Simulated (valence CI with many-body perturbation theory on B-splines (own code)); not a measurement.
# Es86+: E2, M1 decay

Method: valence CI with perturbative core correlation (CI+MBPT): three valence electrons over a frozen Dirac-Fock core [Ne], a basis of 11 s, 11 p, 9 d, 7 f, 5 g, 2 h, 1 i functions for each j, with the one-electron correlation potential Σ1, the two-electron term Σ2, the three-electron term Σ3, Breit, model QED; selected CI, second order for the rest (own B-spline code, finite nucleus).

The last digits are not significant, and no measured levels were compared; by estimate large intervals hold to a few tenths of a per cent, small ones and those within an open d or f shell to about a per cent.

Lines 1 to 11 of 11 in falling wavelength, among levels below 4450.2 eV, chosen from the decays that carry over 1 % of a level's rate. Wavelengths and rates use the calculated energies. Electric multipoles are in the length gauge, E1 and E2 with the static RPA response of the core. S is in atomic units (e²a₀⁴ for E2 and M2, e²a₀⁶ for E3), for M1 in squared Bohr magnetons. Weak lines are less certain than strong ones. Lines between different terms over intervals too small for the method are left out, as are lines whose strength nearly cancels.

Levels are named by their leading jj configuration (3d3/2^4 stands for four electrons in 3d with j = 3/2), which in mixed levels can hold well under half, so a name can repeat and another be missing. Letters in brackets count levels of one name in rising energy.

| λ vac (Å) | Upper | Lower | Type | A (s⁻¹) | S (a.u.) |
| --- | --- | --- | --- | --- | --- |
| 8.340 | (3s 3p3/2 3d5/2) J=9/2 | (3s 3p1/2 3d5/2) J=7/2 | M1 | 1.53e+10 | 3.29e+00 |
| 8.340 | (3s 3p3/2 3d5/2) J=9/2 | (3s 3p1/2 3d5/2) J=7/2 | E2 | 5.65e+08 | 2.04e-04 |
| 8.312 | (3s 3p1/2 3p3/2) J=3/2 [a] | (3s 3p1/2^2) J=1/2 | M1 | 1.61e+10 | 1.37e+00 |
| 8.211 | (3s 3p3/2 3d5/2) J=9/2 | (3s 3p1/2 3d5/2) J=5/2 [a] | E2 | 1.08e+09 | 3.60e-04 |
| 8.160 | (3s 3p1/2 3p3/2) J=5/2 | (3s 3p1/2^2) J=1/2 | E2 | 1.47e+09 | 2.85e-04 |
| 8.053 | (3s^2 3p3/2) J=3/2 | (3s^2 3p1/2) J=1/2 | M1 | 1.54e+10 | 1.20e+00 |
| 8.053 | (3s^2 3p3/2) J=3/2 | (3s^2 3p1/2) J=1/2 | E2 | 1.83e+09 | 2.22e-04 |
| 5.904 | (3s 3p1/2 3d3/2) J=5/2 | (3s^2 3p1/2) J=1/2 | E2 | 5.13e+09 | 1.97e-04 |
| 5.831 | (3p1/2^2 3d3/2) J=3/2 | (3s 3p1/2^2) J=1/2 | E2 | 8.19e+09 | 1.97e-04 |
| 5.058 | (3s 3p1/2 3d5/2) J=5/2 [b] | (3s^2 3p1/2) J=1/2 | E2 | 1.89e+10 | 3.35e-04 |
| 5.031 | (3p1/2^2 3d5/2) J=5/2 | (3s 3p1/2^2) J=1/2 | E2 | 1.62e+10 | 2.80e-04 |

Time and hardware: the run behind this took 95 s on one thread of AMD EPYC 7B13 (Zen 3). The host was shared with other jobs, which can slow a run.
